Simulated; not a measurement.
The numbers below are computed, except where a source is named.
Species: the thulium ion Tm3+. Configuration: [Xe] 4f12 (the NIST ground configuration). Level of theory: scalar-relativistic Kohn-Sham, LDA (Slater exchange, Perdew-Wang correlation), spin-polarised, spherical densities, point nucleus; open shells are filled with parallel spins first (spin-orbit coupling, left out, can overturn this in heavy ions) (a radial shooting solver on a logarithmic mesh with Libxc functionals).

Local quantities along the radius. ELF = 1/(1 + alpha^2) is the electron localisation function; alpha = (tau - tau_W)/tau_unif compares the Pauli kinetic energy density with that of the uniform gas (summed over spins). tau is taken from the large components.

```
   r/bohr * ELF (the largest magnitude, 0.999, reaches the edge; | marks zero)
 0.001456 |                                                      *
 0.001911 |                                                      *
 0.002528 |                                                      *
 0.003345 |                                                      *
 0.004426 |                                                      *
  0.00581 |                                                      *
 0.007688 |                                                      *
  0.01017 |                                                     *
  0.01335 |                                                  *
  0.01767 |                                       *
  0.02337 |                       *
  0.03068 |                 *
  0.04059 |                           *
  0.05371 |                                       *
  0.07107 |                                      *
  0.09328 |                       *
   0.1234 |                    *
   0.1633 |                                    *
   0.2143 |                                     *
   0.2836 |                *
   0.3753 |                      *
   0.4926 |                                      *
   0.6517 |                               *
   0.8623 |                  *
    1.141 |                         *
    1.498 |                                *
    1.982 |                       *
    2.622 |    *
    3.441 *
    4.553 *
```

On this mesh the ELF has minima near r = 0.031, 0.11, 0.32, 0.86 bohr, which separate the shells, and maxima near 0.062 (0.74), 0.19 (0.73), 0.49 (0.71), 1.5 (0.61).

The run behind this needed 0.28 s of wall time on one thread of Arm Neoverse V2. The host was shared, so the time is rough.
